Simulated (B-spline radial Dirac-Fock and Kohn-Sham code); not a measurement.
**Diagram lines of At⁴⁺**

System: astatine as At⁴⁺ in the configuration [Xe] 4f14 5d10 6s2 6p1.

Input file task.json (cfg lists n, l and occupation; rrms is the nuclear radius in fm):

```json
{"items": [{
  "Z": 85,
  "q": 4,
  "cfg": [[1, 0, 2], [2, 0, 2], [2, 1, 6], [3, 0, 2], [3, 1, 6], [3, 2, 10], [4, 0, 2], [4, 1, 6], [4, 2, 10], [4, 3, 14], [5, 0, 2], [5, 1, 6], [5, 2, 10], [6, 0, 2], [6, 1, 1]],
  "A": 210,
  "rrms": 5.5391,
  "do": ["binding"]
}]}
```

Launch: `python xray_run.py task.json out`

Calculated with a radial atomic solver, using Dirac-Fock ΔSCF + Breit + QED. A line energy is the difference of two single-hole energies; the list is a selection of electric-dipole transitions between resolved j subshells. No correlation.

| line | energy (eV) | wavelength (Å) |
| --- | --- | --- |
| K-O3 | 95603.5 | 0.12969 |
| K-O2 | 95573.7 | 0.12973 |
| K-N3 | 94961.8 | 0.13056 |
| K-N2 | 94814.5 | 0.13076 |
| K-M3 | 92303.8 | 0.13432 |
| K-M2 | 91718.7 | 0.13518 |
| K-L3 | 81512.6 | 0.15210 |
| K-L2 | 78942.6 | 0.15706 |
| L1-O3 | 17371.7 | 0.71371 |
| L1-O2 | 17341.9 | 0.71494 |
| L2-P1 | 16768.4 | 0.73939 |
| L2-O4 | 16737.9 | 0.74074 |
| L1-N3 | 16730.0 | 0.74109 |
| L1-N2 | 16582.7 | 0.74767 |
| L2-O1 | 16579.0 | 0.74784 |
| L2-N4 | 16246.1 | 0.76316 |
| L2-N1 | 15731.7 | 0.78812 |
| L3-P1 | 14198.4 | 0.87323 |
| L3-O5 | 14171.9 | 0.87486 |
| L3-O4 | 14167.9 | 0.87510 |
| L1-M3 | 14072.0 | 0.88107 |
| L3-O1 | 14009.0 | 0.88503 |
| L2-M4 | 13873.9 | 0.89365 |
| L3-N5 | 13703.6 | 0.90476 |
| L3-N4 | 13676.1 | 0.90658 |
| L1-M2 | 13486.9 | 0.91929 |
| L3-N1 | 13161.7 | 0.94201 |
| L2-M1 | 12457.5 | 0.99526 |
| L3-M5 | 11424.9 | 1.0852 |
| L3-M4 | 11303.9 | 1.0968 |
